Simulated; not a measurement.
`C[O][Ga]([CH3])[SH]` + HBr → `[CH3][Ga]([SH])[Br]` + CH₃OH at 700 K and 1 bar (ligand exchange at a Ga–O bond).

Program: an electronic-structure code. Geometries: PBE0-D4/def2-TZVP. ΔE: electronic, gas phase. CBS: MP2 limit from def2 TZ/QZ plus the TZ coupled-cluster correction, frozen cores. This one scheme is used for every species. For Br, Ga outer-core shells are correlated without core-valence functions, which leaves a few kJ/mol of doubt a bond. Scalar relativity is left out up to krypton. One conformer a species, not always the lowest.

```tsv
species	CCSD(T)/CBS energy (Eh)	H − E (kJ/mol)	S (J/(mol·K))
`C[O][Ga]([CH3])[SH]`	-2477.27173	319.6	537.6
HBr	-2573.91920	36.5	223.7
`[CH3][Ga]([SH])[Br]`	-4935.60396	192.3	478.2
CH₃OH	-115.61712	170.8	288.5
```

H − E and S are ideal-gas, rigid-rotor, harmonic terms from PBE0-D4/def2-TZVP, for one conformer and one mirror image of each species. 1 Eh = 2625.50 kJ/mol, R = 8.31446 J/(mol·K).

**Question.** By hand: ΔE, ΔH, ΔS and ΔG.

**Answer.** ΔE = (-4935.60396) + (-115.61712) − (-2477.27173) − (-2573.91920) = -0.03015 Eh = -79.2 kJ/mol. Δ(H − E) = 192.3 + 170.8 − 319.6 − 36.5 = 7.0, so ΔH = -72.2 kJ/mol. ΔS = 478.2 + 288.5 − 537.6 − 223.7 = 5.4 J/(mol·K). ΔG = -72.2 − 700 × (5.4)/1000 = -76.0 kJ/mol.

**Question.** By hand: the equilibrium constant, and the temperature at which ΔG would vanish if ΔH and ΔS stayed fixed.

**Answer.** log₁₀ K = −ΔG/(RT ln 10) = 5.7. ΔH and −TΔS have one sign here, so there is no such temperature.

The number of gas molecules stays the same, so ΔS is small and ΔH decides. A doubt of 5 kJ/mol in ΔE shifts log₁₀ K by 0.4 here. Other conformers and mirror images would add mixing entropy, several J/(mol·K) or more a flexible species. Modes under 60 cm⁻¹, often nearly free rotors, make the harmonic entropy too high. These are equilibria of isolated gas molecules and say nothing of rates. Largest T1 diagnostic: 0.013 (customary marks: 0.02 for closed shells, 0.045 for open ones).

ΔS is within the doubt of such terms, so its sign, and with it that verdict, could turn.

Wall times of runs on species here (2 to 12 atoms): PBE0-D4/def2-TZVP relaxation (4 runs), 2.5 to 86 s each on 2 to 4 threads, plus one NVIDIA H100 GPU for one of the runs; PBE0-D4/def2-TZVP vibrational analysis (4 runs), 3.5 s to 3.4 min each on 2 to 4 threads, plus one NVIDIA H100 GPU for one of the runs. They ran on AMD EPYC 7R13 or Intel Xeon Platinum 8375C (where recorded). Some hosts and some GPUs were shared, so the times are rough. The program was a development build.
